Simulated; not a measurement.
Input (B97M-V/def2-TZVPD):

Input:
```yaml
crystal:
  periodic: [false, false, false]
  atoms:
    - {symbol: C, position_ang: [2.64704876, -0.01554759, -0.53069350]}
    - {symbol: C, position_ang: [1.16025362, 0.30827824, -0.63417804]}
    - {symbol: C, position_ang: [0.32456717, -0.39793917, 0.43977248]}
    - {symbol: C, position_ang: [-1.15037856, -0.07417396, 0.33383193]}
    - {symbol: C, position_ang: [-1.65212937, 1.01986174, 1.01642769]}
    - {symbol: C, position_ang: [-1.95672186, -0.85684296, -0.47379476]}
    - {symbol: H, position_ang: [3.04925245, 0.28721528, 0.43920325]}
    - {symbol: H, position_ang: [3.22087314, 0.49817106, -1.30405283]}
    - {symbol: H, position_ang: [2.82488773, -1.08810147, -0.64085266]}
    - {symbol: H, position_ang: [0.78368951, 0.02308611, -1.62062672]}
    - {symbol: H, position_ang: [1.00640377, 1.38785025, -0.54987737]}
    - {symbol: H, position_ang: [0.46983665, -1.47813986, 0.35364171]}
    - {symbol: H, position_ang: [0.69323787, -0.10923018, 1.42770353]}
    - {symbol: H, position_ang: [-2.69357038, 1.30153886, 0.93367978]}
    - {symbol: H, position_ang: [-1.02051181, 1.62404199, 1.65359051]}
    - {symbol: H, position_ang: [-1.56261882, -1.71644920, -0.99889036]}
    - {symbol: H, position_ang: [-3.00731875, -0.63180054, -0.60171349]}
basis:
  gaussian:
    orbitals: def2-TZVPD
hamiltonian:
  xc: {name: B97M-V}
magnetization: {spin_polarized: true, initial_magnetization: 1}
output: {forces: true}
```

Output:

```
Functional definition: B97M-V
integrals: 0.31 GiB planned
1605 factors; their error is unknown
0.54 GiB of the device are held for the grids
1.96 GiB of device memory are held for the factors and their scratch space
mean field: 3.46 GiB planned
mean field evaluation 1: about -6387.7180 eV, gradient 5.4e1 eV
mean field evaluation 2: about -6370.7658 eV, gradient 7.6e1 eV
mean field evaluation 4: about -6402.5360 eV, gradient 5.9e0 eV
mean field evaluation 8: about -6402.7031 eV, gradient 2.7e-1 eV
mean field evaluation 16: about -6402.6243 eV, gradient 8.7e-3 eV
mean field -6402.62430711 eV, -235.2921034316 hartree, gradient 6.6e-5 eV, S^2 0.779208; 0 other end points of the search recorded, 0 dependent functions left out
the calculation of the forces begins
reference -6402.62438665 eV, -235.2921063549 hartree; 24, 23 occupied and 297, 298 virtual orbitals, 1605 factors
Total energy: -6402.62438665 eV, -235.2921063549 hartree
Atom 0 at     2.647049    -0.015548    -0.530694 Å, force    -0.167351     0.032679    -0.007109 eV/Å
Atom 1 at     1.160254     0.308278    -0.634178 Å, force     0.067541    -0.105417     0.120670 eV/Å
Atom 2 at     0.324567    -0.397939     0.439772 Å, force    -0.057009     0.107127    -0.125012 eV/Å
Atom 3 at    -1.150379    -0.074174     0.333832 Å, force     0.058326    -0.004758    -0.006540 eV/Å
Atom 4 at    -1.652129     1.019862     1.016428 Å, force     0.047116    -0.046825    -0.032940 eV/Å
Atom 5 at    -1.956722    -0.856843    -0.473795 Å, force     0.060590     0.032565     0.030168 eV/Å
Atom 6 at     3.049252     0.287215     0.439203 Å, force    -0.051727    -0.041523    -0.119932 eV/Å
Atom 7 at     3.220873     0.498171    -1.304053 Å, force    -0.071206    -0.075264     0.110599 eV/Å
Atom 8 at     2.824888    -1.088101    -0.640853 Å, force    -0.023195     0.133868     0.018076 eV/Å
Atom 9 at     0.783690     0.023086    -1.620627 Å, force     0.023524     0.029881     0.090302 eV/Å
Atom 10 at     1.006404     1.387850    -0.549877 Å, force     0.002533    -0.097992    -0.009246 eV/Å
Atom 11 at     0.469837    -1.478140     0.353642 Å, force    -0.005647     0.089231    -0.000056 eV/Å
Atom 12 at     0.693238    -0.109230     1.427704 Å, force    -0.023657    -0.018530    -0.084102 eV/Å
Atom 13 at    -2.693570     1.301539     0.933680 Å, force     0.124091    -0.040160     0.002114 eV/Å
Atom 14 at    -1.020512     1.624042     1.653591 Å, force    -0.069914    -0.075385    -0.072607 eV/Å
Atom 15 at    -1.562619    -1.716449    -0.998890 Å, force    -0.041610     0.098637     0.065849 eV/Å
Atom 16 at    -3.007319    -0.631801    -0.601713 Å, force     0.127596    -0.018134     0.019767 eV/Å
Dipole moment:     0.069678     0.003864    -0.019552 e Å
```

It need not be the lowest isomer of its formula.
